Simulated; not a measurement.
Reactions of C3H7ClGe, SMILES `C[CH](C)[Ge][Cl]`.

Computed with an electronic-structure code on PBE0-D4/def2-TZVP structures; ΔE is electronic, products minus reactants. CCSD(T)/CBS is the MP2 limit (def2-TZVPP, def2-QZVPP) plus CCSD(T) − MP2 in def2-TZVPP, frozen cores. This one scheme is used for every species, atoms too. For atomizations the MP2-based limit and the directly extrapolated one differ by several kJ/mol either way, and by 10 to 25 for some Ge, Se and Sn compounds, so smaller differences from it don't rank the levels. Functionals use def2-TZVPP. B3LYP here is the variant with VWN-RPA as its local correlation; programs differ in this. No spin–orbit coupling; open shells (•) take unrestricted orbitals. Spin–orbit coupling would lower the free atoms: a little for C, Cl; clearly for Ge. For Br, Ge outer-core shells are correlated without core-valence functions, so the limit isn't a true one: a few kJ/mol of doubt a bond, and 10 to 20 or more in all where bonds break to atoms. Scalar relativity is left out up to krypton. One conformer a species, not always the lowest.

```
                                                              reaction  CCSD(T)/CBS(def2) (kcal/mol)
`C[CH](C)[Ge][Cl]` + `CCCC(C)(C)C` → `CCCCC(C)(C)C` + `C[CH2][Ge][Cl]`                             ?
                       `C[CH](C)[Ge][Cl]` + H₂ → `[Cl][GeH]` + propane                          -4.4
       `C[CH](C)[Ge][Cl]` + `CC(O)Cl` → `[OH][Ge][Cl]` + `CC(C)C(C)Cl`                         -37.4
                  `C[CH](C)[Ge][Cl]` + NH₃ → `[NH2][Ge][Cl]` + propane                         -22.7
                     `C[CH](C)[Ge][Cl]` + H₂S → `CC(C)S` + `[Cl][GeH]`                          10.0
                   `C[CH](C)[Ge][Cl]` + H₂O → `C[CH](C)[Ge][OH]` + HCl                          11.4
                          `C[CH](C)[Ge][Cl]` → 3 C• + Cl• + Ge• + 7 H•                             ?
                 `C[CH](C)[Ge][Cl]` + CH₃OH → `C[O][Ge][Cl]` + propane                         -28.7
      `C[CH](C)[Ge][Cl]` + `O[Si]Br` → `C[CH](C)[Ge][OH]` + `Cl[Si]Br`                          15.0
          `C[CH](C)[Ge][Cl]` + `C[Si]O` → `CO[Si]C` + `C[CH2][Ge][Cl]`                             ?
```

Question: Fill in the missing values. (An estimate is asked.)

Answer: The calculation gave: `C[CH](C)[Ge][Cl]` + `CCCC(C)(C)C` → `CCCCC(C)(C)C` + `C[CH2][Ge][Cl]`: +0.1 kcal/mol; `C[CH](C)[Ge][Cl]` → 3 C• + Cl• + Ge• + 7 H•: +1059.5 kcal/mol; `C[CH](C)[Ge][Cl]` + `C[Si]O` → `CO[Si]C` + `C[CH2][Ge][Cl]`: +13.6 kcal/mol.

Largest T1 diagnostic: 0.015, for `C[O][Ge][Cl]`.

Wall times of runs on species here (2 to 26 atoms): PBE0-D4/def2-TZVPP single point (23 runs), 0.05 to 9.6 s each on 2 to 6 threads, plus one NVIDIA H100 GPU for 3 of the runs; PBE0-D4/def2-TZVP relaxation (23 runs), 0.15 s to 2.2 min each on 2 to 6 threads, plus one NVIDIA H100 GPU for 3 of the runs; MP2/def2-QZVPP single point (13 runs), 5 to 56 s each on 2 to 6 threads, plus one NVIDIA H100 GPU for 3 of the runs; PBE0-D4/def2-TZVP vibrational analysis (20 runs), 0.15 s to 4.4 min each on 2 to 4 threads. They ran on various AMD EPYC and Arm Neoverse processors (where recorded). Some hosts and some GPUs were shared, so the times are rough. The program was a development build.
